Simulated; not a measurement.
Cost and result up the ladder for Au(CO)Cl (AuCClO) (4 atoms). The state is a singlet with charge 0. Geometry: PBE-D4/def2-TZVP.

```xyz
4

Au    0.054   -0.647    0.161
C    -0.101    1.173   -0.293
O    -0.194    2.280   -0.569
Cl    0.241   -2.807    0.701
```

The program on 4 threads of INTEL XEON PLATINUM 8581C on a shared host. Times are rough, and most runs start from the orbitals of an earlier one. ωB97M-V/def2-TZVP serves as the yardstick here, not as an exact answer. Differences are given only for rows in sets of like size (and for xTB, whose basis is part of the method), since another set adds its own error. Binding counts from free atoms at the same level (Au doublet, C triplet, O triplet, Cl doublet; other spins of the atoms weren't run), without zero-point energy or a counterpoise term.

In the def2 sets Au takes a core potential; there is no spin–orbit coupling. Correlated methods freeze 7 core orbitals; core or outer-core shells of Au are correlated, in sets that lack core-valence functions.

Correlated methods converge slowly with the basis.

| level | functions | wall time | binding energy per atom (eV) | difference from ωB97M-V/def2-TZVP (eV) | remarks |
| --- | --- | --- | --- | --- | --- |
| PBE-D4/def2-SVP | 78 | 0.4 s | 4.32 | – | – |
| HF/def2-TZVP | 139 | 0.55 s | 2.54 | -1.51 | – |
| revPBE-D4/def2-TZVP | 139 | 0.65 s | 4.13 | 0.08 | – |
| BLYP-D4/def2-TZVP | 139 | 0.65 s | 4.10 | 0.05 | – |
| PBE0-D4/def2-SVP | 78 | 0.65 s | 4.04 | – | – |
| PBE0-D4/def2-TZVP | 139 | 0.85 s | 4.06 | 0.01 | – |
| PBE-D4/def2-TZVPD | 166 | 0.9 s | 4.31 | 0.26 | – |
| PBE0-D4/def2-TZVPD | 166 | 1.3 s | 4.07 | 0.02 | – |
| r2SCAN-D4/def2-TZVP | 139 | 1.3 s | 4.16 | 0.11 | – |
| r2SCANh-D4/def2-TZVP | 139 | 1.6 s | 4.07 | 0.02 | – |
| r2SCAN-D4/def2-TZVPD | 166 | 1.6 s | 4.17 | 0.12 | – |
| ωB97X-V/def2-TZVP | 139 | 2.2 s | 4.04 | -0.01 | – |
| ωB97M-V/def2-TZVP | 139 | 2.4 s | 4.05 | 0.00 | – |
| CCSD(T)/def2-TZVPP | 160 | 21 s | 3.97 | -0.08 | test for broken spin undecided |

Hardware for the timed runs behind this: 4 threads of Intel Xeon Platinum 8581C. The machines were shared, and the program was a development build.
